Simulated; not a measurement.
`BC(=O)C=S` + `CCl` → `BC(=O)CCl` + `C=S` at 298.15 K and 1 bar (formal exchange of groups at a C–C bond).

Calculated with an electronic-structure code (gas phase, PBE0-D4/def2-TZVP geometries, no zero-point term in ΔE). CCSD(T)/CBS adds triple-zeta CCSD(T) − MP2 to the extrapolated MP2 energy (def2 sets, frozen cores). This one scheme is used for every species. Each species was taken in one conformer, which may not be the lowest. Close contacts that the SMILES don't draw, and that count in the energies: O···B 1.72 Å in `BC(=O)C=S`; Cl···B 2.37 Å in `BC(=O)CCl`.

```json
{"species": "`BC(=O)C=S`", "CCSD(T)/CBS energy (Eh)": "-575.56551", "H − E (kJ/mol)": "139.5", "S (J/(mol·K))": "321.2"}
{"species": "`CCl`", "CCSD(T)/CBS energy (Eh)": "-499.63220", "H − E (kJ/mol)": "109.7", "S (J/(mol·K))": "234.1"}
{"species": "`BC(=O)CCl`", "CCSD(T)/CBS energy (Eh)": "-638.21157", "H − E (kJ/mol)": "170.5", "S (J/(mol·K))": "321.3"}
{"species": "`C=S`", "CCSD(T)/CBS energy (Eh)": "-436.98974", "H − E (kJ/mol)": "75.3", "S (J/(mol·K))": "230.7"}
```

H − E and S are ideal-gas, rigid-rotor, harmonic terms from PBE0-D4/def2-TZVP, for one conformer and one mirror image of each species. 1 Eh = 2625.50 kJ/mol, R = 8.31446 J/(mol·K).

By hand: ΔE, ΔH, ΔS and ΔG.

ΔE = (-638.21157) + (-436.98974) − (-575.56551) − (-499.63220) = -0.00360 Eh = -9.5 kJ/mol. Δ(H − E) = 170.5 + 75.3 − 139.5 − 109.7 = -3.4, so ΔH = -12.9 kJ/mol. ΔS = 321.3 + 230.7 − 321.2 − 234.1 = -3.3 J/(mol·K). ΔG = -12.9 − 298.15 × (-3.3)/1000 = -11.9 kJ/mol.

By hand: the equilibrium constant, and the temperature at which ΔG would vanish if ΔH and ΔS stayed fixed.

log₁₀ K = −ΔG/(RT ln 10) = 2.1. ΔG = 0 at ΔH/ΔS = 3909 K, far beyond where these terms or the molecules hold.

The number of gas molecules stays the same, so ΔS is small and ΔH decides. A doubt of 5 kJ/mol in ΔE shifts log₁₀ K by 0.9 here. Other conformers and mirror images would add mixing entropy, several J/(mol·K) or more a flexible species. These are equilibria of isolated gas molecules and say nothing of rates. Largest T1 diagnostic: 0.019 (customary marks: 0.02 for closed shells, 0.045 for open ones).

Wall times of runs on species here (4 to 9 atoms): PBE0-D4/def2-TZVP relaxation (4 runs), 3.9 to 44 s each; PBE0-D4/def2-TZVP vibrational analysis (4 runs), 12 s to 2.4 min each. They ran on 2 threads of various AMD EPYC and Arm Neoverse processors (where recorded). Some hosts were shared, and the program was a development build.
